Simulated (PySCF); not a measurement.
H$_{3}$Si$_{2}$, charge +1, singlet, at a GFN2-xTB geometry (a state made from the parent by changing its charge); PySCF with MP2/STO-3G.

Starting point, a job that works:

Input for PySCF:
```python
from pyscf import gto, scf, mp

mol = gto.M(
    atom='''
Si    1.089738   -0.570993    0.155439
Si   -0.960089    0.456843   -0.110172
H     1.988935    0.442265   -0.481897
H    -1.796569    1.600186   -0.547757
H    -2.007452   -0.444354    0.395925
''',
    basis='sto-3g',
    charge=1,
    spin=0,
    verbose=3,
)

mf = scf.RHF(mol)
mf.kernel()

pt = mp.MP2(mf)
pt.kernel()
print('E(MP2) = %.10f' % pt.e_tot)
mf.analyze()
```

It converges to -572.73015 Eh.

Edit:
```diff
 mf = scf.RHF(mol)
-mf.kernel()
+mf.kernel
+print('E =', mf.e_tot)
 print('E(MP2) = %.10f' % pt.e_tot)
-mf.analyze()
```

Q: Predict the outcome of the edited job.

A: mf.kernel was named but not called. The script prints E = 0, as no SCF has run by then; the correlated step runs the SCF itself and ends at -572.73015 Eh, so the printed SCF energy alone is wrong.

Edit:
```diff
     basis='sto-3g',
-    charge=1,
+    charge=2,
     spin=0,
```

Q: What happens when this is run?

A: The charge was typed as 2. The run stops with an error: `RuntimeError: Electron number 29 and spin 0 are not consistent`.

Edit:
```diff
     atom='''
-Si    1.089738   -0.570993    0.155439
-Si   -0.960089    0.456843   -0.110172
-H     1.988935    0.442265   -0.481897
-H    -1.796569    1.600186   -0.547757
-H    -2.007452   -0.444354    0.395925
+Sl    1.08973843   -0.57099265    0.15543880
+Si   -0.96008937    0.45684283   -0.11017245
+H     1.98893461    0.44226541   -0.48189672
+H    -1.79656936    1.60018563   -0.54775697
+H    -2.00745197   -0.44435350    0.39592494
 ''',
```

Q: What happens when this is run?

A: The element symbol of atom 1 was typed as Sl. The run stops with an error: `RuntimeError: Unsupported atom symbol SL`.

Edit:
```diff
 ''',
-    basis='sto-3g',
+    basis='sto-g',
     charge=1,
```

Q: Predict the outcome of the edited job.

A: The basis name is misspelt as sto-g. The run stops with an error: `pyscf.lib.exceptions.BasisNotFoundError: sto-g`.
